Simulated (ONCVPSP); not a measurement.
How hard is this Ga (Z = 31) ONCV potential?

ONCVPSP 4.0.1 input, shortened (lines: element, Z, core and valence counts, functional; n l f; lmax; l rc ep ncon nbas qcut; lloc lpopt rc5 dvloc0; l nproj debl; icmod fcfact rcfact), PBE, scalar-relativistic:

```
  Ga 31.00    3    5        4      upf
    1    0    2.00
    2    0    2.00
    2    1    6.00
    3    0    2.00
    3    1    6.00
    3    2   10.00
    4    0    2.00
    4    1    1.00
    2
    0    1.30    0.00    4    8    9.70
    1    1.25    0.00    4    9    9.50
    2    1.35    0.00    5   10   12.40
    4    5    0.80    0.00
    0    2    2.00
    1    2    3.40
    2    2    3.70
    0    0.00    0.00
```

Task: For each optimised wave give the share of its norm inside rc, the residual kinetic energy above qcut (Ha) and the cutoffs (Ha) for errors of 10, 1, 0.1 and 0.01 mHa per electron.

Result:

```
         wave  norm inside rc  residual KE  10 mHa  1 mHa  0.1 mHa  0.01 mHa
           3s           0.984      3.4e-07    15.9   19.9     23.9      37.5
           4s           0.089      2.6e-06    11.7   16.6     34.3      42.6
           3p           0.961      1.2e-04    33.4   39.7     47.6     165.8
           4p           0.024      1.8e-05    23.6   33.2     40.6      48.5
           3d           0.888      1.0e-05    54.9   63.5     70.3      77.6
d projector 2           0.123      4.4e-05    55.0   65.5     73.9     143.5
```

The occupied waves need 64 Ha and 70 Ha for 1 and 0.1 mHa. 1 of 4 tests not solved or not reliable.

Time and hardware: the ONCVPSP run behind this needed 4.9 s on one thread (processor not recorded).
